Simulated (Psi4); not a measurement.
CH₅GaN, doublet, at a GFN2-xTB geometry (such geometries of metal compounds can be far from the true shape) (the spin is typed, not shown lowest).

Psi4 was given this input:
```
memory 2 GB

molecule mol {
0 2
  Ga    0.228562    0.181077    0.336952
  C    -0.653182    1.146628   -1.397479
  H    -1.719826    0.928237   -1.398145
  H    -0.188575    0.715344   -2.281931
  H    -0.492708    2.222605   -1.376019
  N    -0.033236   -1.703824    0.280737
  H    -0.967873   -2.073789    0.131070
  H     0.435315   -2.358791    0.899219
}

set basis def2-svp
set reference uks

energy('tpssh')
print_variables()
```

Task: Predict the number of basis functions from TPSSH/def2-SVP (Psi4).

Result: 85

Task: Estimate the nuclear repulsion energy that TPSSH/def2-SVP returns for this input.

Result: 165.5626 Eh

Task: Give the total energy at the level TPSSH/def2-SVP.

Result: -2020.3659 Eh

Task: What is the computed dipole moment (TPSSH/def2-SVP)?

Result: 1.02 D

Task: Predict the <S^2> from TPSSH/def2-SVP.

Result: 0.755

These values belong to the state on which the SCF converged, which isn't shown to be the lowest.
